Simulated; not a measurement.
Results of a calculation; reference values are marked as such.
Neutral radon inside a hard spherical wall (all orbitals vanish at R), configuration held at [Rn] and not refilled when levels cross. Level of theory: scalar-relativistic Kohn-Sham, PBE, spin-polarised, spherical densities, finite nucleus; Fermi nuclear charge, rms radius 5.6915 fm (a radial shooting solver on a logarithmic mesh with Libxc functionals). Eigenvalues in eV for spin up, with the zero of energy where the potential of the charges vanishes at infinity; a dash marks a level that is unbound or too diffuse for the functional's potential to be trusted. A positive occupied level is held by the wall or, in an anion where self-interaction has pushed it up, behind a barrier. The pressure on the wall is -dE/dV.

R (bohr)  E (hartree)  kinetic (hartree)    e(5p)    e(5d)    e(6s)   e(6p)  e(7s, empty)  e(6d, empty)  pressure (GPa)
free      -23547.3841          26981.720  -127.80  -46.277  -21.845  -7.717             -             -               0
20        -23547.3841          26981.720  -127.80  -46.277  -21.845  -7.717             -             -        < 0.0001
10        -23547.3840          26981.721  -127.79  -46.271  -21.840  -7.712        -0.335         1.849         0.00239
6         -23547.3576          26981.927  -126.96  -45.458  -21.153  -7.040         4.032         5.100            2.55
5         -23547.2655          26982.503  -125.30  -43.844  -19.843  -5.622         9.700         8.445            16.8
3         -23544.2970          26995.952  -107.28  -26.910   -3.690  15.450        74.585        44.006            1460
2         -23522.9424          27077.147  -59.648   19.778   68.279  108.25        294.34        168.99           34200

Run times: 7 timed runs behind this took 0.3 to 0.32 s of wall time each (median 0.31 s), on one thread (processor not recorded).
